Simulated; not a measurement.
Correlation energies from several functionals, in hartree. Species: Rb [Kr] 5s1; Be [He] 2s2. All-electron calculation, non-relativistic Kohn-Sham, LDA (Slater exchange, Perdew-Wang correlation), spin-polarised, spherical densities, point nucleus. Program: a radial shooting solver on a logarithmic mesh with Libxc functionals. Every spin shell is full or empty, so the densities are truly spherical. Functionals are evaluated on that one density, not self-consistently.

| functional | Rb | Be |
|---|---|---|
| PW92 | -3.3448 | -0.22370 |
| PZ | -3.3428 | -0.22342 |
| Wigner | -1.9281 | -0.18347 |
| Chachiyo | -3.2971 | -0.21851 |
| PBEsol | -2.0546 | -0.10417 |
| LYP | -1.7835 | -0.095101 |
| P86 | -2.0484 | -0.093034 |
| AM05 | -3.0920 | -0.19583 |
| OP (B88) | -1.7205 | -0.099491 |
| TPSS | -1.7994 | -0.086618 |
| SCAN | -1.7996 | -0.083368 |
| r2SCAN | -1.8146 | -0.083546 |
| Tao-Mo | -1.7182 | -0.064093 |

Timing: of two timed runs behind this, the shorter took 0.07 s of wall time and the longer 0.26 s, on one thread (processor not recorded).
